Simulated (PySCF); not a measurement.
Species: C4H5ClN2.
Atom-mapped SMILES: `[CH3:1][n:2]1[cH:3][cH:4][c:5]([Cl:6])[n:7]1`

Structure used (GFN2-xTB), in Å, numbered top down from 1:
```xyz
12
C4H5ClN2 angstrom
C     -1.8686    0.0829    0.2230
N     -0.4417    0.0683    0.0803
C      0.3525   -0.9812   -0.2007
C      1.6429   -0.5093   -0.2809
C      1.5106    0.8650   -0.0307
Cl     2.7546    2.0223    0.0141
N      0.2504    1.1984    0.1845
H     -2.2222   -0.9205    0.4525
H     -2.1358    0.7636    1.0302
H     -2.3431    0.4328   -0.6971
H     -0.0396   -1.9711   -0.3182
H      2.5412   -1.0518   -0.4829
```

NICS is the negative of the GIAO shielding at a point without a nucleus: at the ring centre (0) and 1 Å above and below it (1); zz is the component along the ring normal. Level: GIAO PBE0/pcSseg-1 (PySCF, non-relativistic, gas phase) on the GFN2-xTB geometry, one conformer.

Ring bond lengths (Å), with Mayer bond orders in brackets: N2–C3 1.346 (1.15), C3–C4 1.376 (1.46), C4–C5 1.403 (1.26), C5–N7 1.321 (1.48), N7–N2 1.329 (1.19).

Task: What do the NICS probes read (ppm)?

Result: 
| ring | type | NICS(0) | NICS(1), two faces | NICS(1)zz, two faces | rms pucker (Å) | centre to ring atoms, mean (Å) |
| --- | --- | --- | --- | --- | --- | --- |
| N2–C3–C4–C5–N7 | 5-membered ring with 2 N; formal bonds all aromatic | -13.4 | -11.3 / -11.4 | -28.1 / -28.6 | 0.00 | 1.15 |

Task: What do they say, and how far can they be read as aromaticity?

Result: 
- N2–C3–C4–C5–N7: mean NICS(1)zz -28.3 ppm, shielded, aromatic by this magnetic criterion (flat ring, no four-coordinate atom).

Task: What does the geometric index give? HOMA = 1 − mean of α(R − Ropt)² over the ring bonds, with Krygowski's 1993 parameters (CC: Ropt 1.388 Å, α 257.7 Å⁻²; CN: Ropt 1.334 Å, α 93.52 Å⁻²; NN: Ropt 1.309 Å, α 130.33 Å⁻²).

Result: 
- N2–C3–C4–C5–N7: HOMA 0.96; the largest term is that of C4–C5, α(R − Ropt)² = 0.06. The geometric and the magnetic index point the same way.

Run time: the PBE0/pcSseg-1 NMR shielding run behind this (12 atoms in its input) took 17 s of wall time on one thread of Arm Neoverse V2, with a peak memory of 0.71 GiB. The host was shared, so the time is rough.
